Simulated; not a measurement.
Gas-phase electronic energies from the program, PBE0-D4/def2-TZVP geometries. CCSD(T)/CBS adds triple-zeta CCSD(T) − MP2 to the extrapolated MP2 energy (def2 sets, frozen cores). DFT in def2-TZVPP. B3LYP here is the variant with VWN-RPA as its local correlation; programs differ in this. def2 core potentials past Kr. For Ge, Se, Te outer-core shells are correlated without core-valence functions, which leaves a few kJ/mol of doubt a bond. Scalar relativity is left out up to krypton. Each species was taken in one conformer, which may not be the lowest.

`CC([SeH])[TeH]` + `[CH3][GeH3]` → `[GeH3][CH2][TeH]` + `CC[SeH]`  (formal exchange of groups at a Te–C bond)

Problem. Is it downhill or uphill in electronic energy at CCSD(T)/CBS, and by how much? (Estimate.)

Solution. The calculation gave: Uphill: ΔE = +0.7 kcal/mol.

Problem. What do these levels give: PBE-D4, PBE0-D4, ωB97X-V, ωB97M-V, B2PLYP, r2SCAN, PBE0, B3LYP, HF/def2-TZVPP, SCS-MP2/def2-TZVPP, CCSD(T)/def2-TZVPP, HF/def2-QZVPP? (Best estimate.)

Solution. Computed: PBE-D4 1.1, PBE0-D4 0.5, ωB97X-V 0.0, ωB97M-V 0.4, B2PLYP 0.2, r2SCAN 0.4, PBE0 -0.2, B3LYP -0.6, HF/def2-TZVPP -2.6, SCS-MP2/def2-TZVPP 1.0, CCSD(T)/def2-TZVPP 0.5, HF/def2-QZVPP -2.7 kcal/mol.

Largest T1 diagnostic among the species: 0.011.

In def2-TZVPP, CCSD(T) changes the Hartree–Fock value by +3.1 kcal/mol (the triples alone add +0.6 kcal/mol) and MP2 changes it by +4.4 kcal/mol. The D4 term adds +1.3 kcal/mol with B3LYP and +0.7 kcal/mol with PBE0; it sums over pairs of atoms, weighted by their polarisabilities, and B3LYP, whose exchange is more repulsive, gets the larger term.

Wall-clock times of runs on species here (8 to 10 atoms): PBE-D4/def2-TZVPP single point (4 runs), 2.2 to 4.2 s each; wB97M-V/def2-TZVPP single point (4 runs), 7.5 to 18 s each; PBE0-D4/def2-TZVP relaxation (4 runs), 9.5 to 64 s each; PBE0-D4/def2-TZVP vibrational analysis (3 runs), 84 s to 4.3 min each. They ran on 2 to 4 threads of AMD EPYC 7R43 or Arm Neoverse V1 (where recorded). Some hosts were shared, and the program was a development build.
